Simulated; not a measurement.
Spin states of NbF5, started from a rough parent molecule geometry. Each multiplicity (1, 3) was relaxed separately from this start (or a copy with other small noise):

```xyz
6

Nb     0.0037    -0.0284     0.0100
F      1.4877    -0.8836    -0.5522
F     -0.3113     0.2087     1.7789
F     -1.1818     0.6999    -1.2293
F     -0.9295    -1.5498     0.0217
F      0.9311     1.5533    -0.0291
```

Charge 0. Energies are electronic, without zero-point terms. Runs at multiplicity 5 are not shown (unconverged, doubtful or too high), so this orders the listed states alone. The multiplicity alone is fixed; the spatial state is the one that the search reached.

Problem. Which multiplicity is lowest with PBE0/def2-TZVP with def2 ECPs (unrestricted), and by how much?

Solution. Singlet < triplet. The singlet lies lowest; the triplet follows 113.3 kcal/mol above it.

```
state    ΔE (kcal/mol)  <S²>  point group                                                           bonding  Hessian
-------  -------------  ----  -----------  ----------------------------------------------------------------  -------
singlet            0.0  0.00          D3h                                  same bonds, trigonal bipyramidal  minimum
triplet          113.3  2.01           Cs  same bonds, five-coordinate with largest angles of 173° and 134°  minimum
```

- singlet: distances Nb1–F2 1.831 Å, Nb1–F3 1.831 Å, Nb1–F4 1.831 Å, Nb1–F5 1.864 Å, Nb1–F6 1.864 Å; angles at Nb1 90, 90, 90, 90, 90, 90, 120, 120, 120, 180°.
- triplet: distances Nb1–F2 1.848 Å, Nb1–F3 1.848 Å, Nb1–F4 1.967 Å, Nb1–F5 1.868 Å, Nb1–F6 2.185 Å; angles at Nb1 56, 88, 88, 95, 95, 108, 108, 117, 134, 173°.

Spin–orbit coupling is left out, which matters for heavy atoms.
